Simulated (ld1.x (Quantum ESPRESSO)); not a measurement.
Pseudopotential generation for lead: ultrasoft, PBEsol, scalar-relativistic.

- Element: Pb (Z = 82)
- Generator: ld1.x (Quantum ESPRESSO) 7.5
- Type: ultrasoft
- Functional: PBEsol
- Relativity: scalar-relativistic
- Frozen core: [Xe]
- Valence charge: 28
- Reference configuration: 4f14 5d10 6s2 6p1 (charge +1)
- Partial waves: 6s (bound): rcut 1.45, rcutus 2.00 bohr; 6s channel at 3.75 Ry: rcut 1.45, rcutus 2.00 bohr; 6p (bound): rcut 1.90, rcutus 2.45 bohr; 6p channel at -0.2 Ry: rcut 1.90, rcutus 2.45 bohr; 5d (bound): rcut 1.65, rcutus 2.05 bohr; 5d channel at 0.8 Ry: rcut 1.65, rcutus 2.05 bohr; 4f (bound): rcut 0.40, rcutus 0.45 bohr; 4f channel at -9.1 Ry: rcut 0.40, rcutus 0.45 bohr
- Local potential: all-electron potential smoothed inside 1.70 bohr (lloc = -2)
- Core correction: a·sin(br)/r model core inside 0.40 bohr
- Augmentation charge: built from norm-conserving waves at rcut, not smoothed further

All-electron outer shells of the reference configuration (PBEsol, scalar-relativistic, ld1.x):

```csv
shell,level (eV),outermost node (bohr),outermost maximum (bohr)
5s,-151.92,0.45,0.79
4f,-140.67,–,0.35
5p,-93.54,0.49,0.88
5d,-28.86,0.52,1.07
6s,-19.31,1.01,1.95
6p,-9.88,1.18,2.50
```

Q: Is a potential produced?

A: No. ld1.x (Quantum ESPRESSO) 7.5 stopped with "compute_chi: chi too large beyond r_c": the function χ = (ε − T − V_loc)φ does not vanish beyond the cutoff radius.

The calculation behind this lasted 0.24 s of wall time on one thread (processor not recorded).
